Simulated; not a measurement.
Reading a saddle point

A first-order saddle point of CH3BF2O, closed shell, PBE0-D4/def2-TZVP, with one imaginary mode of 546i cm⁻¹:

| atom | x (Å) | y (Å) | z (Å) |
| --- | --- | --- | --- |
| B1 | -0.0966 | -0.9574 | -0.0319 |
| H2 | 1.0213 | -0.4210 | -0.2065 |
| F3 | -0.6220 | -1.4808 | -1.1399 |
| F4 | -0.2113 | -1.5972 | 1.1323 |
| O5 | -1.0905 | 0.5487 | 0.2248 |
| C6 | 0.0187 | 1.0781 | 0.0521 |
| H7 | 0.3244 | 1.4625 | -0.9343 |
| H8 | 0.6560 | 1.3671 | 0.9033 |

Program: an electronic-structure code. Basis: def2-TZVPP and def2-QZVPP. Cores are frozen in the correlated methods. Extrapolation: Hartree–Fock as exp(−7.88 √X), correlation as X^−2.97.

**Question.** Which contacts change along the imaginary mode, and what lies on either side? (A judgement: the text doesn't fix the answer.)

**Answer.** The calculation gives: The step is BHF₂ ([F][BH][F]) + CH₂O ([CH2][O]) → CH₃BF₂O ([CH3][O][B]([F])[F]), with the molecules in contact on both sides. Shortening one way: B1–O5, H2–C6; lengthening the same way: B1–H2.
| pair | one side (Å) | saddle (Å) | other side (Å) |
| --- | --- | --- | --- |
| B1–O5 | 1.83 | 1.82 | 1.34 |
| H2–C6 | 3.24 | 1.82 | 1.09 |
| B1–H2 | 1.20 | 1.25 | 2.55 |

**Question.** Which side is lower, and how far does the saddle lie above each? (An estimate is asked for; the value comes from the calculation.)

**Answer.** The calculation gives: The side with B1–O5, H2–C6 short is lower by 2.134 eV; the saddle lies 3.280 eV above it and 1.147 eV above the other (CCSD(T) at an estimated basis limit (MP2 extrapolated from triple and quadruple zeta, plus CCSD(T) − MP2 in triple zeta); electronic energies).

T1 diagnostic: at most 0.016.

Labels in which every atom is bracketed show which atoms are joined, not bond orders.

For scale, one of the runs: CCSD(T)/def2-TZVPP, 197 basis functions (an equivalent command: `dft run in.yaml --threads 4`). Hardware: 4 CPU threads, shared host. Wall time 64 s; peak host memory 2.6 GiB.
